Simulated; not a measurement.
Reactions of `CO[CH2][AlH][OH]`.

Computed with an electronic-structure code on PBE0-D4/def2-TZVP structures; ΔE is electronic, products minus reactants. CCSD(T)/CBS is the MP2 limit (def2-TZVPP, def2-QZVPP) plus CCSD(T) − MP2 in def2-TZVPP, frozen cores. This one scheme is used for every species. For Ge outer-core shells are correlated without core-valence functions, which leaves a few kJ/mol of doubt a bond. Scalar relativity is left out up to krypton. Each species was taken in one conformer, which may not be the lowest.

**Question.** Order these by ΔE at CCSD(T)/CBS, lowest first. (An estimate is asked.)
A. `CO[CH2][AlH][OH]` + `N[C](F)(F)[GeH3]` → `CO[CH2][AlH][F]` + `N[C](O)(F)[GeH3]`
B. `CO[CH2][AlH][OH]` + NH₃ → `[NH2][AlH][OH]` + `COC`
C. `CO[CH2][AlH][OH]` + CH₃NH₂ → `CNCOC` + `[OH][AlH2]`
D. `CO[CH2][AlH][OH]` + `CCC` → `C[CH](C)[AlH][OH]` + `COC`
E. `CO[CH2][AlH][OH]` + H₂ → `COC` + `[OH][AlH2]`
F. `CO[CH2][AlH][OH]` + CH₄ → `[CH3][AlH][OH]` + `COC`

**Answer.** B (-116.8 kJ/mol), A (-55.9 kJ/mol), E (-40.6 kJ/mol), F (-19.7 kJ/mol), D (-0.4 kJ/mol), C (+9.1 kJ/mol).

Largest T1 diagnostic: 0.012, for `[OH][AlH2]`.

Wall-clock times of runs on species here (2 to 14 atoms): PBE0-D4/def2-TZVPP single point (15 runs), 0.05 to 3.5 s each; PBE0-D4/def2-TZVP vibrational analysis (12 runs), 0.15 s to 3.1 min each. They ran on 2 to 4 threads of various AMD EPYC, Arm Neoverse and Intel Xeon processors (where recorded). Some hosts were shared, and the program was a development build.
